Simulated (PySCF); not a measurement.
## Lr⁸⁵⁺ (lawrencium, charge +85): Hartree-Fock from Schrödinger to Dirac-Coulomb-Breit

Occupied: 1s1/2, 2s1/2, 2p1/2, 2p3/2, 3s1/2, 3p1/2, 3p3/2. Hartree-Fock calculated with PySCF 2.14 in an even-tempered Gaussian basis (16 s from 16 bohr⁻², ratio 2.7; 14 p from 20 bohr⁻², ratio 2.7), Gaussian nucleus throughout. NR is non-relativistic, sf-X2C the spin-free one-electron X2C Hamiltonian, X2C adds the bare one-electron spin-orbit term, X2C-SNSO screens it by Boettger's factors, DC is four-component Dirac-Coulomb, and the Gaunt and Breit terms are added at first order (total energies over the DC spinors, levels after relaxing the spinors in that mean field). QED terms are absent. Levels marked empty are virtual spinors of this ion; the basis has s and p functions only, so 3d, which can lie below the n = 4 levels, is absent.

```csv
Hamiltonian,E (hartree)
NR,-24130.2970
sf-X2C,-27858.7777
X2C,-28050.2729
X2C-SNSO,-28041.4398
DC,-28066.9359
DC+Gaunt,-28014.2900
DC+Breit,-28019.0877
```

| level (eV) | NR | sf-X2C | X2C | X2C-SNSO | DC | DC+Gaunt | DC+Breit |
| --- | --- | --- | --- | --- | --- | --- | --- |
| 1s1/2 | -135577.0 | -162178.2 | -162014.9 | -162022.5 | -162330.9 | -161542.7 | -161598.0 |
| 2s1/2 | -30378.5 | -38212.5 | -38163.7 | -38165.8 | -38222.2 | -38120.4 | -38129.6 |
| 2p1/2 | -29777.5 | -32012.4 | -37403.7 | -37251.5 | -37309.5 | -37146.5 | -37159.1 |
| 2p3/2 | -29777.5 | -32012.4 | -30305.9 | -30336.2 | -30370.0 | -30278.1 | -30291.2 |
| 3s1/2 | -12543.7 | -14959.7 | -14945.3 | -14946.0 | -14960.1 | -14934.2 | -14937.4 |
| 3p1/2 | -12285.7 | -13181.9 | -14617.1 | -14577.8 | -14593.6 | -14552.8 | -14557.0 |
| 3p3/2 | -12285.7 | -13181.9 | -12708.2 | -12716.7 | -12724.8 | -12700.8 | -12705.2 |
| 4s1/2 (empty) | -6657.4 | -7603.6 | -7599.8 | -7600.0 | -7605.0 | -7594.8 | -7596.3 |
| 4p1/2 (empty) | -6555.2 | -6950.4 | -7490.9 | -7476.1 | -7482.1 | -7466.5 | -7468.4 |
| 4p3/2 (empty) | -6555.2 | -6950.4 | -6772.5 | -6775.7 | -6778.4 | -6769.4 | -6771.3 |

Problem. How large are the two-electron picture-change error of X2C and the Breit correction in the total energy?

Solution. X2C-1e lies 16.6630 hartree above Dirac-Coulomb; Gaunt adds 52.6459 and the full Breit term 47.8483 hartree.

| interval (eV) | X2C | X2C-SNSO | DC | DC+Gaunt | DC+Breit |
| --- | --- | --- | --- | --- | --- |
| 2p3/2 − 2p1/2 | 7098 | 6915 | 6939 | 6868 | 6868 |
| 3p3/2 − 3p1/2 | 1909 | 1861 | 1869 | 1852 | 1852 |
| 4p3/2 − 4p1/2 | 718.4 | 700.4 | 703.7 | 697.2 | 697.2 |

Weight of the small component: 1s1/2 0.167, 2s1/2 0.0408, 2p1/2 0.0409, 2p3/2 0.0331, 3s1/2 0.0157, 3p1/2 0.0156, 3p3/2 0.0134, 4s1/2 0.00766, 4p1/2 0.00769, 4p3/2 0.00660.

Koopmans' value for the highest occupied level at DC+Breit: 12705.2 eV, against an ionisation energy of 12710 ± 220 eV (theoretical estimate listed by NIST; NIST Atomic Spectra Database, ionization energies); the former lacks relaxation, correlation, QED and recoil.

The whole ladder took 120 s of wall time on 1 thread of Intel(R) Xeon(R) Platinum 8375C CPU @ 2.90GHz (shared host), launched as `OMP_NUM_THREADS=1 python relrun2.py TASK.json OUT` (a driver that calls PySCF for each Hamiltonian).

Dirac-Coulomb iterations, started from the X2C spinors:

```
with_ssss True, with_gaunt False, with_breit False
light speed = 137.03599967994
init E= -27700.9616928714
cycle= 1 E= -28066.9184283335  delta_E= -366  |g|= 10.9  |ddm|= 0.396
cycle= 2 E= -28066.9358982029  delta_E= -0.0175  |g|= 0.171  |ddm|= 0.0257
cycle= 3 E= -28066.9359159877  delta_E= -1.78e-05  |g|= 0.00443  |ddm|= 0.00128
cycle= 4 E= -28066.9359160025  delta_E= -1.49e-08  |g|= 3.51e-05  |ddm|= 3.37e-05
```
